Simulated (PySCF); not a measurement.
A computed series [M(CN)2]+

Computed with PySCF 2.14.0, PBE0, def2-SVP on the ligands, density fitting, scalar-relativistic core potentials, no spin-orbit coupling, vacuum. Each member is relaxed from one template within its symmetry. Distances are means of the shortest metal–ligand contacts, charges and spins Mulliken's; removal energies are rigid, with the ligand's formal charge and no counterpoise, so too large; for an anion taken off a cation in vacuum most of it is the attraction of opposite charges, and multiply charged cations can part far more cheaply with an electron moved from ligand to metal. lcecp potentials hold a fixed number of 4f electrons in the core, out of states, spins and gaps.

```json
{"metal": "Gd", "basis on the metal": "lcecp-1-SVP with ECP53", "point group": "C2v", "M–CN (Å)": "2.272", "charge on M (e)": "1.61", "removal of one CN (eV)": "13.58", "strongest infrared band, degenerate modes summed (cm⁻¹)": "2269", "unstable modes (below −25 cm⁻¹)": "0"}
{"metal": "Bi", "basis on the metal": "def2-SVP with ECP60", "point group": "C2v", "M–CN (Å)": "2.171", "charge on M (e)": "1.36", "removal of one CN (eV)": "15.22", "strongest infrared band, degenerate modes summed (cm⁻¹)": "2281", "unstable modes (below −25 cm⁻¹)": "0"}
```

Question: Order these by the M–CN distance, lowest first.
A. Ho, lcecp-1-SVP with ECP56
B. Y, def2-SVP with ECP28
C. Pm, lcecp-1-SVP with ECP50
D. Yb, lcecp-1-SVP with ECP59
E. Ce, lcecp-1-SVP with ECP47

Answer: D (2.205), B (2.224), A (2.236), C (2.311), E (2.360).

Question: What else do they give?

Answer: 
```csv
metal,basis on the metal,point group,M–CN (Å),charge on M (e),removal of one CN (eV),"strongest infrared band, degenerate modes summed (cm⁻¹)",unstable modes (below −25 cm⁻¹)
Y,def2-SVP with ECP28,C2v,2.224,1.56,13.88,2269,0
Ce,lcecp-1-SVP with ECP47,C2v,2.360,1.67,13.04,2264,0
Pm,lcecp-1-SVP with ECP50,C2v,2.311,1.63,13.32,2266,0
Ho,lcecp-1-SVP with ECP56,C2v,2.236,1.58,13.84,2273,0
Yb,lcecp-1-SVP with ECP59,C2v,2.205,1.56,14.08,2275,0
```

From Ce to Yb the M–CN distance shrinks by 0.15 Å, the lanthanide contraction, and the energy to remove one CN rises by 1.04 eV.

One start shape was tried for each, so a minimum needn't be the lowest isomer.

Time and hardware: 28 timed runs behind this (inputs of 5 atoms) needed 0.3 to 36 s of wall time each (median 13 s), on 2 threads of various Arm Neoverse and Intel Xeon processors. The hosts were shared, so the times are rough.
